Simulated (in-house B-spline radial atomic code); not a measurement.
Bk6+: [Rn] (5f5/2)5

Method: Dirac-Hartree-Fock, average of the jj configuration, Fermi nucleus of rms radius 5.81532 fm. Calculated with a radial B-spline atomic code at the basis-set limit.

Screening seen three ways: the hydrogenic charge with the same mean radius, Z_r = [3n² - l(l+1)]/(2<r>), the one with the same energy, Z_e = n√(-2ε), and Slater's rules. Values are occupation-weighted means over j. An effective charge above Z reflects the relativistic contraction of the inner shells.

```
shell  electrons   ε (eV)  <r> (bohr)     Z_r    Z_e  Slater
   1s          2  -132640      0.0126  119.03  98.74   96.70
   2s          2   -25552     0.05201  115.37  86.67   92.85
   2p          6   -21329      0.0491  101.84  79.19   92.85
   3s          2  -6713.6      0.1356   99.52  66.64   85.75
   3p          6    -5522      0.1401   89.22  60.44   85.75
   3d         10  -4360.9      0.1296   81.03  53.71   75.85
   4s          2  -1874.3      0.2934   81.80  46.95   69.25
   4p          6  -1474.3      0.3153   72.95  41.64   69.25
   4d         10    -1037      0.3288   63.86  34.92   57.85
   4f         14  -614.66      0.3213   56.03  26.89   46.45
   5s          2  -507.28      0.6041   62.08  30.53   39.35
   5p          6  -375.37      0.6739   54.16  26.26   39.35
   5d         10  -222.71      0.7827   44.08  20.23   25.85
   6s          2  -141.89       1.277   42.29  19.38   15.00
   6p          6  -102.74        1.49   35.58  16.49   15.00
   5f          5  -92.991       1.024   30.77  13.07   17.60
```

The least bound orbital is 5f5/2 at -92.99 eV, while the most diffuse is 6p3/2 (<r> = 1.55 bohr against 1.024 bohr): energy order and size order differ.

For the 1s electron the small component carries 14.4 % of the norm, the zero-frequency Breit interaction raises the level by 616.3 eV, self-energy by 435.9 eV, and vacuum polarisation lowers it by 117.9 eV.

The density falls to 0.001 bohr⁻³ at 3.035 bohr; Σ<r²> = 39.607 bohr² gives, by the non-relativistic formula and without the paramagnetism of open shells, a Langevin diamagnetic susceptibility of -31.37×10⁻⁶ cm³/mol.

Run time: the calculation behind this needed 1.8 s on one thread (processor not recorded).
